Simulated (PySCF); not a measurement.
## Excitation energy of Ra by level of theory

Ra [Rn] 7s2 (1S) → Ra [Rn] 7p2 (3P), as a difference of total energies. All numbers are calculated (PySCF 2.14, the spin-free X2C one-electron Hamiltonian (Gaussian nucleus), in aug-cc-pVDZ-X2C). Correlated levels: valence: [Rn] frozen. The calculations carry no spin-orbit coupling.

```tsv
method	excitation energy (eV)
UHF	3.856
MP2 (valence)	4.130
SCS-MP2 (valence)	4.264
CCSD (valence)	3.773
```

**Question.** How much does correlation contribute at MP2 (valence)?

**Answer.** 4.130 − (3.856) = 0.274 eV, measured against UHF.

Spin-orbit coupling is strong in these open shells (close to jj coupling). The scalar numbers leave it out and a first-order estimate fails, so it can dominate the gap to the real levels.

With two correlated electrons CCSD is exact in that space.

The coupled-cluster amplitudes are large for the upper state (T1 above 0.03 or a double amplitude above 0.15), so a single reference is strained.
